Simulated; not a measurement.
All-electron atom: Am2+ in [Xe] 4f14 5d10 5f8 6s1 6p6 (not the ground configuration). All-electron calculation, scalar-relativistic Kohn-Sham, RPBE, spin-polarised, spherical densities, finite nucleus; open shells are filled with parallel spins first (spin-orbit coupling, left out, can overturn this in heavy ions); Fermi nuclear charge, rms radius 5.9048 fm. Program: a radial shooting solver on a logarithmic mesh with Libxc functionals.

Unscreened Slater integrals over Kohn-Sham orbitals (cm^-1). They are taken over the spin-up orbitals.

F0(5f,5f): 153260
F2(5f,5f): 74869
F4(5f,5f): 48378
F6(5f,5f): 35327
F0(5f,6p): 127410
F2(5f,6p): 57848
G2(5f,6p): 40673
G4(5f,6p): 29556
F0(5f,6s): 146110
G3(5f,6s): 47695
F0(5f,5d): 183360
F2(5f,5d): 84694
F4(5f,5d): 53943
G1(5f,5d): 99166
G3(5f,5d): 61051
G5(5f,5d): 43481
F0(6p,6p): 115210
F2(6p,6p): 63039
F0(6p,6s): 126130
G1(6p,6s): 78056
F0(6p,5d): 140900
F2(6p,5d): 46301
G1(6p,5d): 13475
G3(6p,5d): 12859
F0(6s,6s): 142560
F0(6s,5d): 167980
G2(6s,5d): 29029
F0(5d,5d): 238290
F2(5d,5d): 126200
F4(5d,5d): 85990

Derived for the open shells (J is the average intra-shell exchange parameter used in DFT+U). 5f: F4/F2 = 0.646, F6/F2 = 0.472, J = (286 F2 + 195 F4 + 250 F6)/6435 = 6166 cm^-1.

Run time: the run behind this took 0.28 s of wall time on one thread (processor not recorded).
